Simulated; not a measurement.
Consider the ligand exchange at the Al–C bond: `C=[C](Cl)[AlH][CH3]` + `NC[SiH3]` → `[CH3][AlH][NH]C[SiH3]` + `C=CCl`.

Calculated with an electronic-structure code (gas phase, PBE0-D4/def2-TZVP geometries, no zero-point term in ΔE). CCSD(T)/CBS is the MP2 limit (def2-TZVPP, def2-QZVPP) plus CCSD(T) − MP2 in def2-TZVPP, frozen cores. This one scheme is used for every species. Functionals use def2-TZVPP. B3LYP here is the variant with VWN-RPA as its local correlation; programs differ in this. Each species was taken in one conformer, which may not be the lowest.

```json
{"level": "PBE-D4", "ΔE (kJ/mol)": "-81.9", "difference from CCSD(T)/CBS": "0.3"}
{"level": "r2SCAN-D4", "ΔE (kJ/mol)": "-85.1", "difference from CCSD(T)/CBS": "-2.9"}
{"level": "PBE0-D4", "ΔE (kJ/mol)": "-81.0", "difference from CCSD(T)/CBS": "1.2"}
{"level": "B3LYP-D4", "ΔE (kJ/mol)": "-85.5", "difference from CCSD(T)/CBS": "-3.3"}
{"level": "ωB97X-V", "ΔE (kJ/mol)": "-82.0", "difference from CCSD(T)/CBS": "0.2"}
{"level": "ωB97M-V", "ΔE (kJ/mol)": "-82.2", "difference from CCSD(T)/CBS": "0.0"}
{"level": "B2PLYP", "ΔE (kJ/mol)": "-86.0", "difference from CCSD(T)/CBS": "-3.8"}
{"level": "PBE", "ΔE (kJ/mol)": "-82.1", "difference from CCSD(T)/CBS": "0.1"}
{"level": "r2SCAN", "ΔE (kJ/mol)": "-85.0", "difference from CCSD(T)/CBS": "-2.8"}
{"level": "PBE0", "ΔE (kJ/mol)": "-81.2", "difference from CCSD(T)/CBS": "1.0"}
{"level": "B3LYP", "ΔE (kJ/mol)": "-86.0", "difference from CCSD(T)/CBS": "-3.8"}
{"level": "HF/def2-TZVPP", "ΔE (kJ/mol)": "-82.3", "difference from CCSD(T)/CBS": "-0.1"}
{"level": "MP2/def2-TZVPP", "ΔE (kJ/mol)": "-85.0", "difference from CCSD(T)/CBS": "-2.8"}
{"level": "SCS-MP2/def2-TZVPP", "ΔE (kJ/mol)": "-85.4", "difference from CCSD(T)/CBS": "-3.2"}
{"level": "CCSD/def2-TZVPP", "ΔE (kJ/mol)": "-84.6", "difference from CCSD(T)/CBS": "-2.4"}
{"level": "CCSD(T)/def2-TZVPP", "ΔE (kJ/mol)": "-84.2", "difference from CCSD(T)/CBS": "-2.0"}
{"level": "HF/def2-QZVPP", "ΔE (kJ/mol)": "-82.7", "difference from CCSD(T)/CBS": "-0.5"}
{"level": "MP2/def2-QZVPP", "ΔE (kJ/mol)": "-84.0", "difference from CCSD(T)/CBS": "-1.8"}
{"level": "SCS-MP2/def2-QZVPP", "ΔE (kJ/mol)": "-84.4", "difference from CCSD(T)/CBS": "-2.2"}
{"level": "HF/CBS(def2)", "ΔE (kJ/mol)": "-82.7", "difference from CCSD(T)/CBS": "-0.5"}
{"level": "MP2/CBS(def2)", "ΔE (kJ/mol)": "-83.1", "difference from CCSD(T)/CBS": "-0.9"}
{"level": "CCSD/CBS(def2)", "ΔE (kJ/mol)": "-82.7", "difference from CCSD(T)/CBS": "-0.5"}
{"level": "CCSD(T)/CBS", "ΔE (kJ/mol)": "-82.2", "difference from CCSD(T)/CBS": "0"}
```

Largest T1 diagnostic among the species: 0.012.

CCSD(T)/CBS has its own doubt, a few kJ/mol and more with outer-core shells, so smaller differences from it don't rank the levels.

Wall-clock times of runs on species here (6 to 15 atoms): PBE-D4/def2-TZVPP single point (4 runs), 0.55 to 2.7 s each on 2 to 4 threads; B3LYP-D4/def2-TZVPP single point (4 runs), 0.85 to 5.5 s each on 2 to 4 threads; B97M-V/def2-TZVPP single point (3 runs), 1.4 to 7.5 s each on 2 to 4 threads; MP2/def2-QZVPP single point (3 runs), 14 to 28 s each on 2 to 4 threads; CCSD(T)/def2-QZVPP single point, 41 s on 4 threads; CCSD(T)/def2-TZVPP single point (4 runs), 4.2 s to 3.4 min each on 2 to 4 threads. They ran on various Arm Neoverse and Intel Xeon processors. The hosts were shared, so the times are rough. The program was a development build.
